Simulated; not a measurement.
Results of a calculation; reference values are marked as such.
All-electron atom: Bk in [Rn] 5f9.5 6d1.5 (fractional occupations, a model configuration). Code: a radial shooting solver on a logarithmic mesh with Libxc functionals. Model: Dirac Kohn-Sham, PBE, spin-unpolarised, spherical densities, point nucleus; open shells fill j = l - 1/2 first.

Normalised radial functions P(r) = r R(r) (large component), r in bohr:

```
   r/bohr * 5f7/2 (the largest magnitude, 0.928, reaches the edge; | marks zero)
 0.002817                             *
 0.003332                             *
 0.003941                             *
 0.004662                             *
  0.00556                             *
 0.006577                             *
  0.00778                             *
 0.009203                             *
  0.01089                             *
  0.01298                             *
  0.01536                             *
  0.01817                             *
  0.02149                             *
  0.02542                             *
  0.03031                             *
  0.03586                             *
  0.04242                             |*
  0.05018                             |*
  0.05936                             | *
  0.07078                             |  *
  0.08372                             |   *
  0.09904                             |     *
   0.1172                             |       *
   0.1386                             |         *
   0.1639                             |           *
   0.1955                             |             *
   0.2313                             |             *
   0.2736                             |           *
   0.3236                             |       *
   0.3828                             |*
   0.4565                      *      |
     0.54               *             |
   0.6388        *                    |
   0.7556    *                        |
   0.8939  *                          |
    1.066   *                         |
    1.261      *                      |
    1.492         *                   |
    1.764             *               |
    2.087                 *           |
    2.489                    *        |
    2.944                      *      |
    3.483                        *    |
     4.12                          *  |
    4.873                           * |
    5.765                           * |
    6.874                            *|
    8.132                            *|
    9.619                             *
    11.38                             *
    13.46                             *
    16.05                             *
    18.99                             *
    22.46                             *
```

5f7/2: eigenvalue -0.692 eV, 1 radial node at r = 0.396 bohr, <r> = 1.38 bohr, 90 % of the charge inside 2.32 bohr.

Timing: the run behind this took 0.61 s on one thread (processor not recorded).
